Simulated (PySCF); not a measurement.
Two species compared at the same levels of theory.

First species: C3H10GeO2.
Atom-mapped SMILES: `[CH3:1][CH2:2][O:3][CH2:4][O:5][GeH3:6]` (hydrogens: H7, H8, H9 on C1; H10, H11 on C2; H12, H13 on C4; H14, H15, H16 on Ge6)

Second species: C₅H₇F₃.
SMILES with atom numbers: `[F:1][CH2:2][C:3]([F:4])([F:5])[CH:6]1[CH2:7][CH2:8]1` (hydrogens: H9, H10 on C2; H11 on C6; H12, H13 on C7; H14, H15 on C8)

Levels: wB97X-D/def2-SVPD for dipole moment, HOMO energy, LUMO energy, HOMO–LUMO gap, static isotropic polarisability and electronic spatial extent ⟨r²⟩ about the centre of nuclear charge; TDDFT wB97X-D/def2-SVPD for lowest singlet excitation; TDA wB97X-D/def2-SVPD for lowest triplet excitation (Tamm–Dancoff); ΔSCF wB97X-D/def2-SVPD for vertical ionisation energy; PBE0-D3(BJ)/def2-SVP for rotational constant A and rotational constant C. Geometries: PBE0-D3(BJ)/def2-SVP. All species are isolated and taken at one optimised geometry, non-relativistic unless stated. Electronic properties by PySCF.

Dipoles, sizes and rotational constants follow the conformer. The torsions of the flexible species, by atom-mapped SMILES:
- `[CH3:1][CH2:2][O:3][CH2:4][O:5][GeH3:6]`: C1–C2–O3–C4 73°, C2–O3–C4–O5 152°, O3–C4–O5–Ge6 -35°
- `[F:1][CH2:2][C:3]([F:4])([F:5])[CH:6]1[CH2:7][CH2:8]1`: F1–C2–C3–F4 -175°, C2–C3–C6–C7 -157°

Values for the first species:

```
Dipole moment                                                     : 2.14 D
HOMO energy                                                       : -9.39 eV
LUMO energy                                                       : 1.85 eV
HOMO–LUMO gap                                                     : 11.24 eV
Lowest singlet excitation                                         : 7.01 eV
Lowest triplet excitation (Tamm–Dancoff)                          : 6.73 eV
Static isotropic polarisability                                   : 77.2 au
Vertical ionisation energy                                        : 9.61 eV
Electronic spatial extent ⟨r²⟩ about the centre of nuclear charge : 1279 bohr²
Rotational constant A                                             : 6.781 GHz
Rotational constant C                                             : 0.877 GHz
```

(1) Estimate the same properties for the second species, and the change in each.

## Answers

(1) 
| property | first | second | second less first |
| --- | --- | --- | --- |
| dipole moment | 2.14 D | 1.85 D | -0.29 D |
| HOMO energy | -9.39 eV | -10.78 eV | -1.39 eV |
| LUMO energy | 1.85 eV | 2.42 eV | +0.57 eV |
| HOMO–LUMO gap | 11.24 eV | 13.20 eV | +1.96 eV |
| lowest singlet excitation | 7.01 eV | 8.88 eV | +1.87 eV |
| lowest triplet excitation (Tamm–Dancoff) | 6.73 eV | 8.69 eV | +1.96 eV |
| static isotropic polarisability | 77.2 au | 59.9 au | -17.3 au |
| vertical ionisation energy | 9.61 eV | 11.06 eV | +1.45 eV |
| electronic spatial extent ⟨r²⟩ about the centre of nuclear charge | 1279 bohr² | 913 bohr² | -366 bohr² |
| rotational constant A | 6.781 GHz | 2.916 GHz | -3.865 GHz |
| rotational constant C | 0.877 GHz | 1.416 GHz | +0.539 GHz |

On the first: The ΔSCF ionisation energy exceeds −ε(HOMO) by 0.22 eV with wB97X-D. No computed singlet falls in the visible range (750 to 380 nm, 1.65 to 3.26 eV); S1 lies 3.75 eV above its blue end. The calculation is non-relativistic and has no spin–orbit coupling, an omission that weighs most on germanium.

On the second: The ΔSCF ionisation energy exceeds −ε(HOMO) by 0.28 eV with wB97X-D. The polarisability is 8.87 Å³ as a volume (1 au = 0.148185 Å³), or 0.94 au for each of the 64 electrons.

Wall-clock times with 15 to 16 atoms in the input: PBE0-D3(BJ)/def2-SVP geometry optimisation (2 runs), 1.8 to 3.3 min each; TDDFT wB97X-D/def2-SVPD (2 runs), 2.4 to 11 min each. They ran on one thread of Intel Xeon at 2.5 GHz (where recorded). This isn't a like-for-like benchmark. Some hosts were shared with other jobs, which can slow a run.
